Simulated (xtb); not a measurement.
H$_{2}$P, charge +1, singlet, geometry from GFN2-xTB (a state made from the parent by changing its charge). Base run: GFN2-xTB in xtb.

Geometry (Å):
```xyz
3

P      0.0030    -0.0009     0.1136
H     -0.0222     1.0446    -0.8442
H     -0.0226    -1.0316    -0.8600
```
Charge +1, spin multiplicity 1.
All else is at xtb's defaults.
Base energy -2.99138 Eh.

The base run was repeated with changes; each row names its change, and settings that it needs were set with it.

| change | ΔE vs base (mEh) | HOMO-LUMO gap (eV) | G_solv (kcal/mol) | SCF cycles |
|---|---|---|---|---|
| base | 0.000 | 1.85 | - | 9 |
| gbsa = chcl3 | -98.496 | 1.82 | -62.37 | 10 |
| etemp = 3000 | -1.030 | 1.88 | - | 9 |
| etemp = 1000 | 0.000 | 1.85 | - | 9 |
| acc = 0.1 | 0.000 | 1.85 | - | 11 |
| gbsa = acetonitrile | -103.6 | 1.81 | -66.04 | 10 |
| alpb = ether | ? | 1.81 | ? | 10 |
| alpb = acetone | ? | 1.81 | ? | 10 |

Question: What belongs in the gaps?

Answer: 
- alpb = ether, ΔE vs base (mEh): -88.135
- alpb = ether, G_solv (kcal/mol): -56.73
- alpb = acetone, ΔE vs base (mEh): -91.360
- alpb = acetone, G_solv (kcal/mol): -58.63

ALPB and GBSA are two models with their own fitted parameters for each solvent, which aren't always the measured dielectric constant.
